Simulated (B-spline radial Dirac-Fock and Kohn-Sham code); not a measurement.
Po⁶⁺: photoemission with 752 eV photons

System: the Po⁶⁺ ion, configuration [Xe] 4f14 5d10.

Input of the calculation (task.json; shells as n, l, electrons):

```json
{"items": [{
  "Z": 84,
  "q": 6,
  "cfg": [[1, 0, 2], [2, 0, 2], [2, 1, 6], [3, 0, 2], [3, 1, 6], [3, 2, 10], [4, 0, 2], [4, 1, 6], [4, 2, 10], [4, 3, 14], [5, 0, 2], [5, 1, 6], [5, 2, 10]],
  "A": 209,
  "rrms": 5.5628,
  "do": ["binding", "quiet", "photo", "scan"],
  "hv": [40.81, 60, 150, 186.0, 282.0, 294.0, 752.0, 1670.0, 2984.4, 5250.0, 8047.8, 16900.0, 59318.2, 78300.0, 80000, 200000]
}]}
```

Run with: `python xray_run.py task.json out`

Model: independent-particle photoionisation in a Dirac-Hartree-Slater potential with a Latter tail, all multipoles, thresholds from Dirac-Fock ΔSCF. Program: an atomic code on a B-spline grid. The asymmetry parameter β is from the dipole term alone. Kinetic energies are from the vacuum level.

```
  subshell  electrons  binding (eV)  kinetic (eV)  σ (kb)      β
N4 (4d3/2)          4         580.0         172.0     233  -0.24
N5 (4d5/2)          6         554.3         197.7     383   0.11
N6 (4f5/2)          6         263.8         488.2     905   0.69
N7 (4f7/2)          8         258.0         494.0    1180   0.72
   O1 (5s)          2         262.4         489.6    21.7   1.71
O2 (5p1/2)          2         212.7         539.3    16.6   1.02
O3 (5p3/2)          4         185.5         566.5    56.5   1.06
O4 (5d3/2)          4         111.4         640.6    49.1   0.70
O5 (5d5/2)          6         107.8         644.2    75.5   0.96
```

Branching ratios of the spin-orbit partners (statistical value in brackets): 4d 1.65 (1.50), 4f 1.30 (1.33), 5p 3.41 (2.00), 5d 1.54 (1.50).
